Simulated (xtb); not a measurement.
xtb input:

```bash
xtb mol.xyz --gfn 2 --ohess tight --chrg 0 --uhf 2
```
mol.xyz:
```
4

Ga     0.01077906    -0.01965860    -0.01614511
H      0.66304940    -0.46387872     1.33651928
H     -0.34013094     1.52110552    -0.23215081
H     -0.33871858    -1.08126127    -1.11522364
```

Task: Predict the final energy.

Result: -2.56555 Eh (GFN2-xTB). This is triplet GaH3 after optimisation, which distorts the trigonal start to a Cs structure with longer Ga–H bonds; the ground state of GaH3 is a closed-shell singlet.
